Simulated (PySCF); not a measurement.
Electrostatic solvation of a mixed set.

Computed with PySCF at PBE0/pcSseg-1, non-relativistic, each on one gas-phase PBE0-D3(BJ)/def2-SVP geometry that isn't relaxed in the solvent. The solvent is an IEF-PCM continuum (Bondi radii, 1.10 Å for H, scaled by 1.2). The model holds no explicit solvent molecules, cavitation or dispersion.

Question: Order them by E(solvent) − E(gas) in chloroform (ε = 4.711), most negative first (kJ/mol).
A. `[N:1]#[C:2][C@H:3]1[CH2:4][CH2:5][O:6][BH:7][O:8]1` with C2–C3–C4–C5 71°, C3–C4–C5–O6 53°, C4–C5–O6–B7 -29°, C5–O6–B7–O8 1°
B. `[CH3:1][C:2](=[O:3])[NH:4][CH:5]1[CH2:6][CH2:7]1` with C1–C2–N4–C5 180°, C2–N4–C5–C6 -142°
C. `[F:1][CH2:2][AlH2-:3][n+:4]1[cH:5][cH:6][cH:7][cH:8][cH:9]1` with F1–C2–Al3–N4 179°, C2–Al3–N4–C5 -83°
D. `[CH3:1][N:2]([CH3:3])/[CH:4]=[CH:5]/[CH:6]=[O:7]` with C4–C5–C6–O7 0°

Answer: C (-38.1), D (-27.6), B (-26.1), A (-24.9).

```tsv
SMILES	charge	ΔE (kJ/mol)	polarisation term (kJ/mol)	HOMO shift (eV)	dipole gas (D)	dipole solvent (D)	atoms
F[CH2][AlH2-][n+]1ccccc1	0	-38.1	-42.8	-0.32	9.21	10.64	18
CN(C)/C=C/C=O	0	-27.6	-32.3	0.00	5.75	7.08	16
CC(=O)NC1CC1	0	-26.1	-30.1	+0.03	3.75	4.68	16
N#C[C@H]1CCOBO1	0	-24.9	-28.4	+0.18	3.98	4.79	14
```

The polarisation term is half the interaction of the solute with the induced surface charges.

Time and hardware: 8 timed runs behind this (PBE0/pcSseg-1 NMR shielding; inputs of 14 to 18 atoms) needed 17 to 67 s of wall time each (median 20 s), on one thread of Arm Neoverse N1 or Arm Neoverse V1 (where recorded). Some hosts were shared with other jobs.
